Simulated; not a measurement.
# Strength of the Si–H bond: SiH(OH)3 → Si(OH)3 + H

Species: SiH(OH)3, singlet; Si(OH)3, doublet; H atom, doublet. 

Shapes, held fixed at every level: PBE0-D4/def2-TZVP. Flexible molecules stand in one conformer, not always the lowest. Programs: an electronic-structure code. The zero-point and thermal change to 298 K, harmonic and unscaled (PBE0-D4/def2-TZVP), is -19.5 kJ/mol.

(1) Estimate ΔH(298 K) of this reaction.

Answers

(1) The highest level, CCSD(T)/CBS estimate, gives ΔH(298 K) = +414.5 kJ/mol; the levels span +335.5 to +414.7. The column of differences is taken from that level and isn't an error. Hartree–Fock misses the correlation of the pair that is broken and comes out low. No measured value is set beside it here. Open shells run unrestricted unless RO is named. The CBS estimate extrapolates MP2 from def2-TZVPP and def2-QZVPP and adds CCSD(T) − MP2 in the triple-zeta set, cores frozen. Core time is wall time times threads, on shared x86 and Arm servers, and rough.

```json
{"level": "HF/def2-SVP", "kind": "Hartree–Fock", "ΔH(298 K) (kJ/mol)": "+335.5", "less CCSD(T)/CBS estimate": "-79.0", "core time (sum over the molecules)": "–"}
{"level": "B3LYP-D4/def2-TZVPP", "kind": "global hybrid", "ΔH(298 K) (kJ/mol)": "+402.0", "less CCSD(T)/CBS estimate": "-12.5", "core time (sum over the molecules)": "15 s"}
{"level": "r2SCAN0-D4/def2-TZVPP", "kind": "global hybrid", "ΔH(298 K) (kJ/mol)": "+393.2", "less CCSD(T)/CBS estimate": "-21.3", "core time (sum over the molecules)": "19 s"}
{"level": "wB97M-V/def2-TZVPP", "kind": "range-separated hybrid", "ΔH(298 K) (kJ/mol)": "+414.7", "less CCSD(T)/CBS estimate": "+0.2", "core time (sum over the molecules)": "36 s"}
{"level": "B2PLYP/def2-TZVPP", "kind": "double hybrid", "ΔH(298 K) (kJ/mol)": "+402.5", "less CCSD(T)/CBS estimate": "-12.0", "core time (sum over the molecules)": "19 s"}
{"level": "MP2/def2-SVP", "kind": "perturbation theory", "ΔH(298 K) (kJ/mol)": "+388.8", "less CCSD(T)/CBS estimate": "-25.7", "core time (sum over the molecules)": "–"}
{"level": "CCSD(T)/CBS estimate", "kind": "coupled cluster or CI", "ΔH(298 K) (kJ/mol)": "+414.5", "less CCSD(T)/CBS estimate": "0.0", "core time (sum over the molecules)": "7.6 min"}
```

Cost: 18 of the runs behind this (inputs of 7 to 11 atoms) needed 2.5 to 90 s of wall time each (median 5.2 s), on 2 to 4 threads of Intel Xeon Platinum 8488C (where recorded). For example: B3LYP-D4/def2-TZVPP single point (3 runs, 7 to 11 atoms), 3.7 to 4.1 s each on 2 to 4 threads; r2SCAN0-D4/def2-TZVPP single point (3 runs, 7 to 11 atoms), 3.5 to 6 s each on 2 to 4 threads; wB97M-V/def2-TZVPP single point (3 runs, 7 to 11 atoms), 7 to 11 s each on 2 to 4 threads; PBE0-D4/def2-TZVP vibrational analysis (2 runs, 7 to 8 atoms), 81 to 90 s each on 2 threads. The times give a sense of scale, and aren't a controlled comparison. Some hosts were shared with other jobs. The program was a development build.
